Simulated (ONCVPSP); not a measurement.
**Configuration tests for californium (Cf) (ONCV)**

* Element: californium (Cf)
* Generator: ONCVPSP 4.0.1
* Type: optimised norm-conserving Vanderbilt (ONCV)
* Functional: LDA (Perdew-Wang 92)
* Relativity: scalar-relativistic
* Frozen core: [Xe] 4f14 5d10 5f9
* Valence charge: 11
* Reference configuration: 6s2 6p6 6d1 7s0.5 (charge +1.5)
* Partial waves: 6s+7s: rc 2.05 bohr, ncon 4, nbas 7, qcut 5.1 1/bohr, 2 projectors; 6p: rc 1.80 bohr, ncon 3, nbas 7, qcut 3.9 1/bohr, 1 projector; 6d: rc 3.65 bohr, ncon 3, nbas 7, qcut 5.2 1/bohr, 1 projector
* Local potential: polynomial inside 1.80 bohr (lpopt 5, dvloc0 0 Ha)
* Core correction: polynomial model core, fcfact 0.6

Energies are relative to the spin-unpolarised reference configuration 6s2 6p6 6d1 7s0.5; without spin polarisation the order of configurations can differ from experiment.

| valence configuration | charge | ΔE all-electron (eV) | error AE − PS (meV) |
| --- | --- | --- | --- |
| 6s2 6p6 6d1 7s2 | 0 | -13.602 | -15 |
| 6s2 6p6 6d1 7s1 | +1 | -5.993 | -0.7 |
| 6s2 6p6 6d1 7s0 | +2 | 7.531 | -11 |
| 6s2 6p6 6d1 7s0 7p2 | 0 | -5.571 | +128 |

The ONCVPSP run behind this needed 4.7 s of wall time on one thread (processor not recorded).
